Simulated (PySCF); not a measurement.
## Dipole response of Po²⁺ (polonium, charge +2)

[Xe] 4f14 5d10 6s2 6p2, high-spin 3P determinant. All numbers are calculated (PySCF 2.14, a scalar-relativistic core potential, in def2-QZVPPD with the def2 core potential (60 electrons)). Coupled (time-dependent) response in atomic units; α is the mean over directions.

| method | mean α (bohr³) | α xx, yy, zz | C₆ (like pair) | S(−4) |
| --- | --- | --- | --- | --- |
| UHF | 16.76 | 15.77, 17.26, 17.26 | 133.7 | 57.14 |
| PBE | 16.51 | 15.09, 17.23, 17.23 | 130.6 | 58.04 |
| PBE0 | 16.42 | 15.14, 17.06, 17.06 | 130.0 | 56.17 |

S(−4) is the Cauchy moment in α(ω) = α(0) + S(−4) ω² + …

Spin-orbit coupling is absent.

α(iu) at PBE0:

```
u (hartree)  α(iu) (bohr³)
          0          16.42
     0.0500          16.28
      0.100          15.88
      0.200          14.50
      0.300          12.75
      0.500          9.503
      0.750          6.741
       1.00          5.070
       1.50          3.279
       2.00          2.354
       3.00          1.406
       5.00         0.6611
```

A single London oscillator, α(iu) = α/(1 + u²/ω²), gives C₆ = (3/4) ω α². Matching the computed C₆ needs ω = 4 × 130.0 / (3 × 16.42²) = 0.643 hartree.

For an ion, C₆ is the dispersion term alone; charge-induced terms of lower order in 1/R come first.

The components differ because the open shell of this determinant is not spherical; for a pure term their mean is the scalar polarisability.

Energies and moments cover only the electrons outside the core potential. Spin-orbit coupling is strong in this species (close to jj coupling), so the high-spin LS determinant is a model state, not a physical level.
